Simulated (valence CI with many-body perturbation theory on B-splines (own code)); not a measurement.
# Energy levels of Mc¹⁰⁰⁺

Method: relativistic CI+MBPT: five valence electrons over a frozen Dirac-Fock core [Ne], a basis of 11 s, 11 p, 10 d, 8 f, 5 g, 2 h functions for each j, with the one-electron correlation potential Σ1, the two-electron term Σ2, the three-electron term Σ3, Breit, model QED; selected CI, second order for the rest, scaled by the run's own slope (own B-spline code, finite nucleus).

No measured spectrum was set against this ion. As an estimate, large intervals hold to a few tenths of a per cent, small ones and those within an open d or f shell to about a per cent. Among the levels kept, up to 4000 cm⁻¹ of a level comes from second order outside the variational space, and about a tenth of that is noise between levels of different J, which matters for small intervals. The start configuration was taken from a lighter ion of the sequence.

Levels 91 to 135 of 194, with energies above the lowest level, (3s^2 3p1/2^2 3p3/2) J=3/2. "Leading %" is the weight of the configuration and term that name the level; weights of strongly mixed levels are sums over their largest components and can fall short. In the jj column 3d3/2^4 stands for four electrons in 3d with j = 3/2. Lifetimes count E1, E2, E3, M1 and M2 decay at the calculated energies, and are blank where another channel may lead or the interval is too uncertain; long ones can be off by a factor of two.

```csv
No.,Configuration,Term,J,E (eV),Leading %,Second component,Lifetime,Leading jj
91,3s3p³3d,⁴F°,3/2,7706.5,36,14 % 3p⁵ ²P°,5.54 fs,3s 3p1/2 3p3/2^2 3d3/2 (80 %)
92,3s3p³3d,²F°,7/2,7721.1,30,15 % 3s3p³3d ⁴F°,5.63 fs,3s 3p1/2 3p3/2^2 3d3/2 (85 %)
93,3s3p³3d,⁴D°,1/2,7725.7,48,12 % 3s²3p3d² ⁴D°,5.85 fs,3s 3p1/2 3p3/2^2 3d3/2 (81 %)
94,3s3p³3d,⁴D°,5/2,7727.8,22,15 % 3s3p³3d ⁴P°,4.52 fs,3s 3p1/2 3p3/2^2 3d3/2 (96 %)
95,3s3p³3d,⁴F°,3/2,7743.2,35,16 % 3s3p³3d ²D°,3.38 fs,3s 3p1/2 3p3/2^2 3d3/2 (94 %)
96,3s3p³3d,²G°,7/2,7747.4,51,15 % 3s3p³3d ⁴D°,3.02 fs,3s 3p1/2 3p3/2^2 3d3/2 (98 %)
97,3s3p³3d,²F°,5/2,7749.7,32,14 % 3s3p³3d ²D°,2.98 fs,3s 3p1/2 3p3/2^2 3d3/2 (99 %)
98,3s3p³3d,⁴P°,3/2,7752.0,31,17 % 3s3p³3d ⁴S°,2.67 fs,3s 3p1/2 3p3/2^2 3d3/2 (87 %)
99,3s3p³3d,²F°,5/2,7753.5,30,22 % 3s3p³3d ²D°,3.85 fs,3s 3p1/2 3p3/2^2 3d3/2 (95 %)
100,3s3p³3d,²D°,5/2,7785.1,13,11 % 3s3p³3d ⁴D°,2.78 fs,3s 3p1/2 3p3/2^2 3d3/2 (69 %)
101,3s3p³3d,²P°,3/2,7793.0,15,12 % 3s3p³3d ⁴D°,3.24 fs,3s 3p1/2 3p3/2^2 3d3/2 (75 %)
102,3s3p³3d,⁴D°,1/2,7798.1,52,35 % 3s3p³3d ²P°,2.58 fs,3s 3p1/2 3p3/2^2 3d3/2 (93 %)
103,3p⁵,²P°,3/2,7802.7,18,11 % 3s²3p3d² ⁴D°,1.96 fs,3s 3p1/2 3p3/2^2 3d3/2 (42 %)
104,3s3p³3d,²P°,1/2,7807.8,31,18 % 3s3p³3d ²S°,1.78 fs,3s 3p1/2 3p3/2^2 3d3/2 (85 %)
105,3s²3p3d²,²G°,7/2,7847.2,30,23 % 3s²3p3d² ²F°,2.07 fs,3s^2 3p3/2 3d3/2^2 (84 %)
106,3s²3p²4d,²D,3/2,7865.6,44,31 % 3s²3p²4d ⁴F,5.22 fs,3s^2 3p1/2^2 4d3/2 (100 %)
107,3s²3p3d²,⁴F°,5/2,7868.1,18,12 % 3s²3p3d² ²D°,1.48 fs,3s^2 3p3/2 3d3/2^2 (59 %)
108,3s²3p3d²,⁴D°,1/2,7873.0,41,16 % 3s²3p3d² ²P°,1.49 fs,3s^2 3p3/2 3d3/2^2 (59 %)
109,3s²3p3d²,⁴D°,3/2,7881.1,14,13 % 3s²3p3d² ⁴F°,1.48 fs,3s^2 3p3/2 3d3/2^2 (56 %)
110,3s²3p3d²,²P°,3/2,7910.0,23,12 % 3s3p³3d ²D°,1.33 fs,3s^2 3p3/2 3d3/2^2 (62 %)
111,3s²3p²3d,²F,7/2,7963.5,50,39 % 3s²3p²3d ⁴D,1.13 ps,3s^2 3p3/2^2 3d5/2 (99 %)
112,3s²3p²3d,⁴F,9/2,7965.0,66,34 % 3s²3p²3d ²G,1.19 ps,3s^2 3p3/2^2 3d5/2 (99 %)
113,3s²3p²3d,²P,1/2,7986.4,64,21 % 3s²3p²3d ²S,330 fs,3s^2 3p3/2^2 3d5/2 (99 %)
114,3s²3p²3d,²D,5/2,8018.9,72,18 % 3s²3p²3d ⁴D,1.26 ps,3s^2 3p3/2^2 3d5/2 (99 %)
115,3s3p²3d²,⁶F,3/2,8027.2,16,12 % 3s3p²3d² ⁶G,45.7 fs,3s 3p1/2 3p3/2 3d3/2^2 (74 %)
116,3s²3p²3d,²P,3/2,8033.9,46,24 % 3s²3p²3d ²D,122 fs,3s^2 3p3/2^2 3d5/2 (98 %)
117,3s²3p²3d,²D,5/2,8041.6,51,24 % 3s²3p²3d ⁴P,102 fs,3s^2 3p3/2^2 3d5/2 (98 %)
118,3s3p²3d²,⁶F,1/2,8044.9,46,28 % 3s3p²3d² ⁴D,24.0 fs,3s 3p1/2 3p3/2 3d3/2^2 (92 %)
119,3s3p²3d²,⁶G,5/2,8050.1,22,11 % 3s3p²3d² ⁴F,28.8 fs,3s 3p1/2 3p3/2 3d3/2^2 (87 %)
120,3s3p²3d²,⁴G,7/2,8072.4,23,18 % 3s3p²3d² ⁶G,10.9 fs,3s 3p1/2 3p3/2 3d3/2^2 (98 %)
121,3p⁴3d,⁴D,3/2,8086.3,15,10 % 3s3p²3d² ⁶F,6.76 fs,3s 3p1/2 3p3/2 3d3/2^2 (53 %)
122,3p⁴3d,²F,7/2,8090.1,24,21 % 3p⁴3d ²G,6.13 fs,3p1/2^2 3p3/2^2 3d3/2 (69 %)
123,3s3p²3d²,²G,9/2,8095.2,27,20 % 3s3p²3d² ²H,19.4 fs,3s 3p1/2 3p3/2 3d3/2^2 (99 %)
124,3p⁴3d,⁴P,1/2,8095.6,36,14 % 3p⁴3d ²P,7.03 fs,3p1/2^2 3p3/2^2 3d3/2 (67 %)
125,3p⁴3d,⁴D,5/2,8104.5,22,18 % 3p⁴3d ²F,4.04 fs,3p1/2^2 3p3/2^2 3d3/2 (70 %)
126,3p⁴3d,²D,3/2,8118.0,27,13 % 3s3p²3d² ⁴F,6.76 fs,3s 3p1/2 3p3/2 3d3/2^2 (54 %)
127,3s²3p²4d,²D,5/2,8123.2,38,17 % 3s²3p²4d ²F,1.36 fs,3s^2 3p1/2^2 4d5/2 (100 %)
128,3s3p²3d²,⁴G,5/2,8142.4,31,21 % 3s3p²3d² ²F,2.98 fs,3s 3p1/2 3p3/2 3d3/2^2 (95 %)
129,3s3p²3d²,⁴F,3/2,8143.8,12,12 % 3s3p²3d² ⁴P,3.67 fs,3s 3p1/2 3p3/2 3d3/2^2 (82 %)
130,3s3p²3d²,²G,7/2,8150.4,28,23 % 3s3p²3d² ⁴H,3.06 fs,3s 3p1/2 3p3/2 3d3/2^2 (93 %)
131,3p⁴3d,²D,3/2,8158.3,17,14 % 3s3p²3d² ⁴P,3.27 fs,3s 3p1/2 3p3/2 3d3/2^2 (61 %)
132,3s3p²3d²,⁴D,5/2,8162.7,18,10 % 3s3p²3d² ⁶D,3.27 fs,3s 3p1/2 3p3/2 3d3/2^2 (99 %)
133,3s3p²3d²,⁴D,3/2,8166.6,24,15 % 3s3p²3d² ⁶D,2.63 fs,3s 3p1/2 3p3/2 3d3/2^2 (94 %)
134,3s3p²3d²,²D,5/2,8176.6,27,10 % 3s3p²3d² ⁴D,4.31 fs,3s 3p1/2 3p3/2 3d3/2^2 (97 %)
135,3s3p²3d²,⁴P,1/2,8180.6,21,19 % 3s3p²3d² ⁶D,1.96 fs,3s 3p1/2 3p3/2 3d3/2^2 (84 %)
```

Where two levels of one J and parity lie close, their mixing, g and order are uncertain.

The run behind this took 2.8 min on one thread of Arm Neoverse V1. The host was shared with other jobs.
